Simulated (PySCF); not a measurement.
Core-level binding energies of Cu(NCMe)(CF3)

Species: Cu(NCMe)(CF3), C₃H₃CuF₃N (singlet state).
Bonds: Cu1–N2, Cu1–C8, N2–C3, C3–C4, C8–F9, C8–F10, C8–F11. Hydrogens: H5, H6, H7 on C4.

The calculation used delta-SCF UKS SCAN, pcX-2 on the ionised atom (unc-x2c-TZVPall on a metal), pcseg-1 elsewhere, spin-free X2C (PySCF). These are vertical core ionisation energies against the vacuum level, from separate self-consistent calculations with and without the core hole.

Problem. Give the core binding energies atom by atom.

Solution. 
```tsv
atom(s)	bonded to	level	binding energy (eV)	2p1/2 (eV)	above the level's lowest (eV)	count
Cu1	N and C	Cu 2p3/2	938.21	958.86	0.00	1
N2	C and Cu	N 1s	406.90	–	0.00	1
C4	C and 3 H	C 1s	293.67	–	0.00	1
C8	3 F and Cu	C 1s	295.19	–	+1.52	1
F9/F10/F11	C	F 1s	691.71	–	0.00	3
```

The listed C 1s values span 1.52 eV, from C4 (bonded to C and 3 H) to C8 (bonded to 3 F and Cu).

Problem. Which photon energy gives electrons from N 1s of N2 (atom 2) a kinetic energy of 100 eV, and what is their de Broglie wavelength?

Solution. hν = 406.90 + 100 = 506.90 eV, recoil neglected; λ = 12.264 Å/√(E/eV) = 1.23 Å.

Topologically equivalent atoms share the value of their first member; where this conformer doesn't relate them by symmetry, their own values could differ. The list is incomplete; no value stands for C 1s of C3 (hole states with ⟨S²⟩ of 1 or more are left out). The unrestricted hole states depart most from a pure doublet (⟨S²⟩ = 0.75; over 0.85 named) for N 1s of N2 (0.87), which makes this value less certain. The 2p values add to the ΔSCF energy of one spin-free hole a correction within the shell (spin–orbit coupling, ligand field). 2p1/2 minus 2p3/2 (ligand field included): Cu 20.65 eV. Satellites of the metal's 2p lines aren't described. Isolated species at its PBE0-D3(BJ)/def2-SVP geometry, gas phase. Metal 2p energies of this one-determinant scheme are less reliable than its 1s energies.

On one thread of an Arm Neoverse V1, shared host, this took 2.2 min wall and 0.71 GiB of memory at its peak.
